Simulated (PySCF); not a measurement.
**Static response to an electric field**

Cu(NCMe)(OMe), C3H6CuNO (singlet state).
Structure used (PBE0-D3(BJ)/def2-SVP), in Å, numbered top down from 1:
```xyz
12
C3H6CuNO angstrom
Cu     0.0678   -0.3432   -0.8719
N      0.0751   -0.4378    0.9502
C      0.0722   -0.4907    2.1055
C      0.0671   -0.5592    3.5507
H      0.0510   -1.6100    3.8751
H     -0.8237   -0.0518    3.9489
H      0.9668   -0.0735    3.9560
O      0.0679   -0.3637   -2.6507
C     -0.0739    0.7104   -3.4893
H     -1.0344    1.2681   -3.3722
H     -0.0497    0.3878   -4.5545
H      0.7293    1.4810   -3.3967
```

Level: B3LYP/def2-SVPD (PySCF), static field, nuclei fixed, core orbitals frozen in the response. The polarisability tensor in these axes (au):

```
x    56.14  -0.29   0.98
y    -0.29  58.46  -9.49
z     0.98  -9.49 128.26
```

**Question.** Give the principal values, the mean and the anisotropy Δα = √{½[(α1 − α2)² + (α2 − α3)² + (α1 − α3)²]}.

**Answer.** Principal values 56.10, 57.22 and 129.54 au; mean 80.95 au = 12.00 Å³ = 13.35 × 10⁻⁴⁰ C²·m²/J; Δα = 72.89 au (90 % of the mean).

**Question.** What is the dipole moment, and where does it point?

**Answer.** (-0.04, 0.01, 9.78) D, 9.78 D in size, pointing from the negative to the positive side. Measured along this direction, the outermost atoms are H11 at the negative end and H6, H7 and H5 at the positive end.

**Question.** How large is μ²/3kT at 250 K beside α?

**Answer.** In Gaussian units μ²/3kT = 923.44 Å³ against 12.00 Å³, a ratio of 76.98; the Debye molar polarisation (4π/3)N_A(α + μ²/3kT) is 2359.7 cm³/mol, leaving out the vibrational part.

**Question.** Traceless (Buckingham) quadrupole moment about the centre of nuclear charge: eigenvalues?

**Answer.** -7.72, -6.88, 14.60 D·Å. The values depend on the origin, since the dipole doesn't vanish. The electronic extent ⟨r²⟩ about the same centre is 1364 bohr², a root-mean-square distance of 2.37 Å for the 68 electrons.

**Question.** Give the principal axes and the span of the nuclei along them.

**Answer.** Largest value along (0.01, -0.13, 0.99), where the nuclei span 8.62 Å; middle along (-0.14, 0.98, 0.13), 2.01 Å; least along (0.99, 0.14, 0.01), 1.83 Å. The response follows the extents in order.

Isolated species at its PBE0-D3(BJ)/def2-SVP geometry, gas phase.

Timing: the TDDFT B3LYP/def2-SVPD run behind this (12 atoms in its input) took 44 s of wall time on one thread of Arm Neoverse V2, with a peak memory of 0.88 GiB. The host was shared with other jobs.
